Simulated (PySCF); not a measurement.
Correlation energy of Mo²⁺ (molybdenum, charge +2)

[Kr] 4d3 5p1, one real determinant (an excited configuration). All numbers are calculated (PySCF 2.14, scalar relativity by spin-free X2C-1e, in x2c-TZVPPall (8s6p6d2f1g, 79 functions)). Frozen: [Ar] 3d10; 12 electrons correlated.

```json
{"level": "CCSD", "correlation energy (mhartree)": "-294.29"}
{"level": "(T)", "correlation energy (mhartree)": "-6.92"}
{"level": "CCSD(T)", "correlation energy (mhartree)": "-301.21"}
```

Diagnostics: T1 = 0.0072, D1 = 0.0299, largest double amplitude 0.043.

The real determinant used has ⟨L²⟩ near 14 against 20 for a pure G term, so it mixes terms.

Cost of the coupled-cluster step: 18 s of wall time on 1 thread of Intel(R) Xeon(R) Platinum 8488C (shared host), for 12 correlated electrons.

The reference is one real determinant that mixes LS terms of this configuration.

This basis was not built for core-valence correlation, so the inner-shell part is incomplete.
